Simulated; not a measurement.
A set of 12 reactions (group exchange), with CCSD(T)/CBS values in kJ/mol:

| reaction | ΔE |
| --- | --- |
| `[F][GeH3]` + `BO[SiH2]C` → `BO[SiH2][GeH2][F]` + CH₄ | -3.6 |
| `C#[C][Ti]([F])([F])[F]` + `CCOC(F)(F)F` → `CC[O][Ti]([F])([F])[F]` + `C#CC(F)(F)F` | -89.6 |
| `[CH3][Al]([OH])[Br]` + `ClC(Br)Br` → `[OH][Al]([Br])[Br]` + `CC(Cl)Br` | -201.2 |
| `[CH3][GaH][GeH2][C]#N` + BH₃ → `[BH2][GaH][CH3]` + `N#[C][GeH3]` | 58.0 |
| `C[AsH]N[SiH3]` + `BC(=C)C` → `C=C(C)BC` + `[SiH3]N[AsH2]` | -26.8 |
| `F[CH2][GeH3]` + `O[BH][GaH2]` → `O[BH][GaH][GeH3]` + `CF` | -75.9 |
| `NC([SiH3])S` + `C[NH][GeH3]` → `C[NH][GeH2][SiH3]` + `NCS` | -18.7 |
| `N=CB(F)S` + `FC(F)Cl` → `FB(S)Cl` + `N=CC(F)F` | -117.2 |
| `COC[SeH]` + `[OH][SnH3]` → `[OH][SnH2][SeH]` + `COC` | -127.1 |
| `NB(N)F` + CH₃OH → `NB(N)CO` + H–F | 131.4 |
| `[OH][GeH2][CH2][SiH3]` + `OC(F)(F)Cl` → `[OH][GeH2][OH]` + `FC(F)(Cl)C[SiH3]` | -53.2 |
| `CC[O][SbH][CH3]` + `B[SiH2]C#N` → `B[SiH2][SbH][CH3]` + `CCOC#N` | 41.8 |

Calculated with an electronic-structure code (gas phase, PBE0-D4/def2-TZVP geometries, no zero-point term in ΔE). CCSD(T)/CBS is the MP2 limit (def2-TZVPP, def2-QZVPP) plus CCSD(T) − MP2 in def2-TZVPP, frozen cores. This one scheme is used for every species. Functionals use def2-TZVPP. B3LYP here is the variant with VWN-RPA as its local correlation; programs differ in this. Elements past krypton have def2 core potentials. For As, Br, Ga, Ge, Sb, Se, Sn, Ti outer-core shells are correlated without core-valence functions, which leaves a few kJ/mol of doubt a bond. Scalar relativity is left out up to krypton. One conformer a species, not always the lowest. Close contacts that the SMILES don't draw, and that count in the energies: H···B 1.38 Å in `B[SiH2][SbH][CH3]`.

Problem. Give the mean, mean absolute and largest difference (level minus CCSD(T)/CBS, kJ/mol) for: r2SCAN-D4, PBE0-D4, B3LYP-D4, ωB97X-V, B2PLYP, PBE, PBE0, HF/def2-TZVPP, CCSD/def2-TZVPP, CCSD(T)/def2-TZVPP, HF/def2-QZVPP, MP2/def2-QZVPP, SCS-MP2/def2-QZVPP, HF/CBS(def2). (Estimate.)

Solution. The program gave:
```
             level  mean  mean absolute  largest
         r2SCAN-D4  -1.9            6.7    -36.8
           PBE0-D4  -3.5            7.6    -45.7
          B3LYP-D4   0.8            4.4      8.7
           ωB97X-V   2.2            3.0      7.4
            B2PLYP   1.1            3.0     12.3
               PBE  -4.1           11.7    -56.1
              PBE0  -3.4            7.9    -44.0
     HF/def2-TZVPP   7.9           16.0     74.0
   CCSD/def2-TZVPP   2.6            3.8     13.1
CCSD(T)/def2-TZVPP   1.9            2.1     10.7
     HF/def2-QZVPP   8.2           16.5     77.6
    MP2/def2-QZVPP  -0.6            3.9    -10.3
SCS-MP2/def2-QZVPP   2.6            4.9     16.2
      HF/CBS(def2)   8.3           16.6     78.0
```

The largest T1 diagnostic in the set is 0.023, for `C#[C][Ti]([F])([F])[F]` (customary mark 0.02).

CCSD(T)/CBS is a level of theory with its own doubt, and the functionals carry their triple-zeta basis error, so these figures describe this set and don't rank the functionals.

Wall-clock times of runs on species here (2 to 14 atoms): PBE0-D4/def2-TZVPP single point (48 runs), 0.15 to 7.5 s each on 2 to 4 threads, plus one NVIDIA H100 GPU for 4 of the runs; r2SCAN-D4/def2-TZVPP single point (48 runs), 0.5 to 7.5 s each on 2 to 4 threads, plus one NVIDIA H100 GPU for 4 of the runs; wB97X-V/def2-TZVPP single point (48 runs), 0.4 to 20 s each on 2 to 4 threads, plus one NVIDIA H100 GPU for 4 of the runs; CCSD(T)/def2-QZVPP single point (7 runs), 0.75 s to 1.9 min each on 2 to 4 threads, plus one NVIDIA H100 GPU for one of the runs; PBE0-D4/def2-TZVP relaxation (48 runs), 0.76 s to 3 min each on 2 to 4 threads, plus one NVIDIA H100 GPU for 4 of the runs; PBE0-D4/def2-TZVP vibrational analysis (39 runs), 1.2 s to 3.5 min each on 2 to 4 threads, plus one NVIDIA H100 GPU for 2 of the runs. They ran on various AMD EPYC, Arm Neoverse and Intel Xeon processors (where recorded). Some hosts and some GPUs were shared, so the times are rough. The program was a development build.
